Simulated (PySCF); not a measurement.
Isomers C5H6N2:

A. `CN[C@@H]1C=C1C#N`
B. SMILES Nc1cccnc1
C. SMILES Nc1ccccn1

Spectrum 1. ¹H NMR (300 MHz, computed): δ 8.40 (d, 1H), 7.66 (m, 1H), 6.62 (m, 1H), 6.40 (d, 1H), 4.10 (br s, 2H). ¹³C{¹H} NMR (computed): δ 162.8 (C), 155.5 (CH), 143.4 (CH), 116.8 (CH), 109.0 (CH).

Spectrum 2. ¹H NMR (300 MHz, computed): δ 8.29 (s, 1H), 8.24 (d, 1H), 7.18 (m, 1H), 6.94 (d, 1H), 3.36 (br s, 2H). ¹³C{¹H} NMR (computed): δ 147.0 (C), 144.1 (CH), 139.6 (CH), 128.5 (CH), 122.8 (CH).

Spectrum 3. ¹H NMR (300 MHz, computed): δ 7.84 (d, 1H), 3.46 (m, 1H), 2.72 (s, 3H), 0.78 (br s, 1H). ¹³C{¹H} NMR (computed): δ 137.5 (CH), 120.2 (C), 115.8 (C), 45.2 (CH), 37.1 (CH3).

Averaged over atoms made equivalent by symmetry, fast rotation or ring inversion, no relativistic terms, no solvent, single conformer. PBE0/pcSseg-1 with gauge-including orbitals; structure optimised with GFN2-xTB; PySCF 2.14.

Shifts are taken against calculated references (same method and geometry level): ¹H (31.72 ppm) and ¹³C (186.93 ppm) vs TMS. Where no couplings were computed, multiplicities follow the n + 1 count of equivalent neighbours, and m marks all less simple cases (inequivalent or close neighbours, rings, F or P nearby). Shifts are as computed. Against solution values, carbons near 30 ppm lie about +3 ppm off and those near 130 ppm about +5 ppm. Of 1211 compounds with measured shifts, 218 miss one by over three times the rms of a fit or turn the order of signals round; such compounds aren't used in these exercises. OH and NH positions are gas-phase values without hydrogen bonding to other molecules.

**Question.** Match each spectrum to its structure.

**Answer.** 1–C, 2–B, 3–A.

- Spectrum 1 (C): 5 ¹³C signals; δC 162.8 is an aromatic carbon bearing nitrogen; δC 155.5 is an aromatic CH next to a ring nitrogen.
- Spectrum 2 (B): 5 ¹³C signals; δC 147.0 is an aromatic carbon bearing nitrogen; δC 144.1 is an aromatic CH next to a ring nitrogen.
- Spectrum 3 (A): 5 ¹³C signals; δC 137.5 is an alkene CH; δC 120.2 is a fully substituted alkene carbon.

Time and hardware: 3 timed runs behind this (PBE0/pcSseg-1 NMR shielding; inputs of 13 atoms) took 15 to 26 s of wall time each, on one thread of Arm Neoverse N1 (where recorded). Some hosts were shared with other jobs, which can slow a run.
